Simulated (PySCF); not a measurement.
Input of a run (PBE0-D3(BJ)/def2-SVP geometry optimisation, gas phase, def2 core potentials past Kr (PySCF 2.14.0)), started from GFN2-xTB:
```
{"job": {"xc": "PBE0", "basis": "def2-SVP", "d3": "d3bj", "grid": 1, "maxiter": 40, "shake": 0.03, "kind": "geom"}, "charge": 0, "multiplicity": 1}
Nb     0.535820    -0.051250    -1.994900
N      0.568240    -0.003550    -0.260160
C      0.461740    -0.012240     1.116890
C     -0.847200    -0.020160     1.575420
H      1.036420    -0.916650     1.490690
H      1.012290     0.904300     1.533930
H     -0.988250    -0.045770     2.670460
H     -1.406110     0.874770     1.186430
H     -1.437670    -0.898610     1.239780
Br     2.675200     0.027490    -2.994610
Br    -0.769260     1.983110    -2.735950
Br    -0.725750    -1.924190    -2.776980
```

Output (energies in Eh, forces in Eh/bohr):
```
step   0  E = -7911.55048666  max force = 0.118121
step   1  E = -7911.57219966  max force = 0.019390
step   2  E = -7911.57411758  max force = 0.006520
step   3  E = -7911.57380892  max force = 0.008461
step   4  E = -7911.57433488  max force = 0.002707
step   5  E = -7911.57429913  max force = 0.001230
step   6  E = -7911.57429653  max force = 0.000763
step   7  E = -7911.57428527  max force = 0.000940
step   8  E = -7911.57427923  max force = 0.000534
step   9  E = -7911.57427546  max force = 0.000368
step  10  E = -7911.57427733  max force = 0.000437
optimisation converged
```

Summarise the run.

The energy falls by 62.5 kJ/mol over 11 energy and gradient evaluations, the largest force component goes from 0.1181 to 4.4e-04 Eh/bohr, and the atoms move by 0.117 Å rms after alignment. The bond that changes most is C3–C4 (ends: carbon bonded to C, N and 2 H; carbon bonded to C and 3 H), which lengthens by 0.134 Å. Bonds longer at the end by more than 0.005 Å: 4 of 11; shorter: 6. Among the angles that change most is N2–Nb1–Br10, from 113.9° to 106.3°. The energy rose by more than 1e-6 Eh at steps 3, 5, 6, 7, 8 and 9. The first step brought 91 % of the lowering.

What are the final bond lengths?

Nb1–N2 1.716 Å, Nb1–Br10 2.443 Å, Nb1–Br11 2.439 Å, Nb1–Br12 2.440 Å, N2–C3 1.420 Å, C3–C4 1.521 Å, C3–H5 1.104 Å, C3–H6 1.105 Å, C4–H7 1.099 Å, C4–H8 1.100 Å, C4–H9 1.100 Å. Numbering counts from 1 in the input's order; the species is Nb(NEt)Br3, `CC[N]=[Nb]([Br])([Br])[Br]`.

The run used 194 basis functions and 79 SCF cycles in all.

Whether it is a minimum is left open (no frequencies).

Run time: the PBE0-D3(BJ)/def2-SVP geometry optimisation behind this (12 atoms in its input) took 6.5 min (wall time) on one thread of Arm Neoverse V1, with a peak memory of 1.2 GiB. The host was shared with other jobs, which can slow a run.
